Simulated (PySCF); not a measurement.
Several orderings of computed values.

Species are written as SMILES; each is one conformer at its optimised geometry, gas phase, non-relativistic unless stated; the electronic structure was computed with PySCF and density fitting.

Dipoles, sizes and rotational constants follow the conformer. The torsions of the flexible species, by atom-mapped SMILES:
- `[CH3:1][c:2]1[n:3][nH:4][n:5][c:6]1[CH:7]1[CH2:8][CH2:9]1`: N5–C6–C7–C8 -35°
- `[CH2:1]=[CH:2][CH2:3][SiH2:4][C:5]#[N:6]`: C1–C2–C3–Si4 106°, C2–C3–Si4–C5 179°
- `[CH2:1]=[CH:2][CH2:3][SiH3:4]`: C1–C2–C3–Si4 106°
- `[F:1][c:2]1[cH:3][cH:4][cH:5][c:6]([O:7][SiH3:8])[cH:9]1`: C5–C6–O7–Si8 180°
- `[CH2:1]=[CH:2][n:3]1[cH:4][c:5]([CH2:6][CH3:7])[n:8][n:9]1`: C1–C2–N3–C4 0°, C4–C5–C6–C7 86°
- `[CH3:1]/[CH:2]=[CH:3]\[CH:4]([F:5])[F:6]`: C2–C3–C4–F5 -67°
- `[SiH3:1][CH2:2][CH:3]1[CH2:4][CH2:5]1`: Si1–C2–C3–C4 82°

Question: Rank by smallest rotational constant, highest first (GFN2-xTB).
A. `Cc1n[nH]nc1C1CC1`
B. `Fc1cccc(O[SiH3])c1`
C. `C=CC[SiH2]C#N`
D. `C=CC[SiH3]`
E. `C#C/C=C(/C)[C]=C` [radical]

Answer: D (2.666 GHz), E (1.359 GHz), C (1.126 GHz), A (1.001 GHz), B (0.656 GHz).

Q: By how much do the two ends of that ranking differ?

A: By 2.010 GHz, between `C=CC[SiH3]` and `Fc1cccc(O[SiH3])c1`.

Question: Rank by electronic spatial extent ⟨r²⟩ about the centre of nuclear charge, lowest first (PBE0/def2-SVPD at GFN2-xTB geometries).
A. `N#CC1([SiH3])CC1`
B. `C([SiH3])(=C)C`
C. `N#C[SiH2]CC=C`
D. `C/C=C\C(F)F`
E. `Cc1c(C2CC2)n[nH]n1`
F. `C=Cn1cc(CC)nn1`

Answer: B (464 bohr²), D (638 bohr²), A (731 bohr²), C (1024 bohr²), E (1202 bohr²), F (1405 bohr²).

Q: Give the two extremes of that set in Å².

A: `C=C(C)[SiH3]`: 130 Å²; `C=Cn1cc(CC)nn1`: 394 Å².

Question: Rank by lowest triplet excitation (Tamm–Dancoff), lowest first (TDA PBE0/def2-SVPD at GFN2-xTB geometries).
A. `N#CC1([SiH3])CC1`
B. `[SiH3]CC1CC1`
C. `C=Cn1cc(CC)nn1`
D. `C=C(C)[SiH3]`
E. `Cc1n[nH]nc1C1CC1`

Answer: C (3.68 eV), D (4.26 eV), E (4.51 eV), A (6.11 eV), B (6.88 eV).

Q: Give the two extremes of that set in kJ/mol.

A: `C=Cn1cc(CC)nn1`: 355 kJ/mol; `[SiH3]CC1CC1`: 664 kJ/mol.

Question: Rank by HOMO–LUMO gap, highest first (PBE0/def2-SVPD at GFN2-xTB geometries).
A. `Cc1c(n[nH]n1)C1CC1`
B. `C=CC[SiH2]C#N`
C. `N#CC1([SiH3])CC1`
D. `C=C(C)[SiH3]`
E. `C1CC1C[SiH3]`
F. `C=Cn1cc(CC)nn1`

Answer: C (8.61 eV), E (8.24 eV), D (7.46 eV), B (7.11 eV), A (6.89 eV), F (6.00 eV).

Question: Rank by dipole moment, lowest first (PBE0/def2-SVPD at GFN2-xTB geometries).
A. `CC1=NNN=C1C1CC1`
B. `N#CC1([SiH3])CC1`
C. `C/C=C\C(F)F`
D. `C=C(C)[SiH3]`

Answer: D (0.57 D), A (0.79 D), C (2.80 D), B (4.30 D).

Question: Rank by lowest singlet excitation, highest first (TDDFT PBE0/def2-SVPD at GFN2-xTB geometries).
A. `C=CC[SiH2]C#N`
B. `N#CC1([SiH3])CC1`
C. `Cc1n[nH]nc1C1CC1`
D. `c1(nnn(C=C)c1)CC`
E. `[SiH3]C(=C)C`

Answer: B (7.09 eV), E (6.82 eV), A (6.26 eV), C (6.05 eV), D (4.95 eV).

Time and hardware: 10 timed runs behind this (inputs of 12 to 18 atoms) took 10 s to 2 min of wall time each (median 21 s), on one thread of various AMD EPYC, Arm Neoverse and Intel Xeon processors (where recorded). Some hosts were shared with other jobs, which can slow a run.
